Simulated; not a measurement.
Values are calculated unless marked as measured or tabulated.
All-electron atom: Gd3+ in [Kr] 4d10 4f7 5s1 5p6 5d1 (not the ground configuration).

Level of theory: scalar-relativistic Kohn-Sham, LDA (Slater exchange, Perdew-Wang correlation), spin-polarised, spherical densities, point nucleus; open shells are filled with parallel spins first (spin-orbit coupling, left out, can overturn this in heavy ions) (a radial shooting solver on a logarithmic mesh with Libxc functionals).

Energy parts (eV):
| part | energy |
|---|---|
| total | -306419.31 |
| kinetic | 328978.42 |
| electron-nucleus | -745967.11 |
| Hartree | 117115.11 |
| exchange-correlation | -6545.72 |

Orbitals (lengths in bohr, moments of r in powers of bohr; <r^-3> diverges for s and p1/2; r(max) is where P^2 peaks):
\begin{tabular}{lrrrrrr}
orbital & occ. & eigenvalue (eV) & r(max) & <r^-3> & <1/r> & <r^4> \\ \hline
1s up & 1 & -50086.68 & 0.01393 & - & 71.61 & 1.143e-06 \\
1s down & 1 & -50086.56 & 0.01393 & - & 71.61 & 1.143e-06 \\
2s up & 1 & -8294.920 & 0.07906 & - & 16.61 & 0.0001819 \\
2s down & 1 & -8294.692 & 0.07906 & - & 16.61 & 0.0001819 \\
2p up & 3 & -7387.884 & 0.06396 & 11420 & 15.51 & 0.0001358 \\
2p down & 3 & -7387.696 & 0.06396 & 11420 & 15.51 & 0.0001357 \\
3s up & 1 & -1861.566 & 0.2245 & - & 6.090 & 0.007066 \\
3s down & 1 & -1858.676 & 0.2244 & - & 6.096 & 0.007040 \\
3p up & 3 & -1580.577 & 0.2203 & 2391 & 5.727 & 0.007404 \\
3p down & 3 & -1577.706 & 0.2201 & 2397 & 5.733 & 0.007371 \\
3d up & 5 & -1208.587 & 0.1800 & 322.8 & 5.436 & 0.005910 \\
3d down & 5 & -1206.312 & 0.1799 & 323.6 & 5.442 & 0.005871 \\
4s up & 1 & -399.8086 & 0.5158 & - & 2.572 & 0.1737 \\
4s down & 1 & -393.4478 & 0.5156 & - & 2.571 & 0.1737 \\
4p up & 3 & -307.1458 & 0.5383 & 536.8 & 2.364 & 0.2277 \\
4p down & 3 & -300.8252 & 0.5381 & 536.0 & 2.363 & 0.2279 \\
4d up & 5 & -178.9226 & 0.5590 & 60.57 & 2.083 & 0.3576 \\
4d down & 5 & -172.6473 & 0.5588 & 60.41 & 2.081 & 0.3604 \\
5s up & 1 & -79.5519 & 1.184 & - & 1.020 & 5.305 \\
5s down & 0 & -75.1438 & 1.194 & - & 1.003 & 5.675 \\
5p up & 3 & -56.0073 & 1.329 & 81.66 & 0.8759 & 9.552 \\
5p down & 3 & -52.3310 & 1.349 & 76.49 & 0.8538 & 10.54 \\
4f up & 7 & -39.8389 & 0.5652 & 8.377 & 1.555 & 1.852 \\
4f down & 0 & -33.9097 & 0.5671 & 8.143 & 1.528 & 2.319 \\
5d up & 1 & -27.4353 & 1.740 & 5.489 & 0.6232 & 37.41 \\
5d down & 0 & -25.1983 & 1.805 & 4.781 & 0.5930 & 45.20 \\
\end{tabular}

The highest occupied level is 5d up at -27.435 eV. The configuration is held as typed, so some empty levels lie below it. Summed over all electrons, <r^2> = 37.29 bohr^2, which gives a Langevin (diamagnetic) susceptibility term of -29.5 x 10^-6 cm^3/mol. Spin moment in Bohr magnetons: 9. The density falls to 0.001 e/bohr^3 at r = 3.46 bohr.

Run time: the run behind this needed 0.29 s of wall time on one thread (processor not recorded).
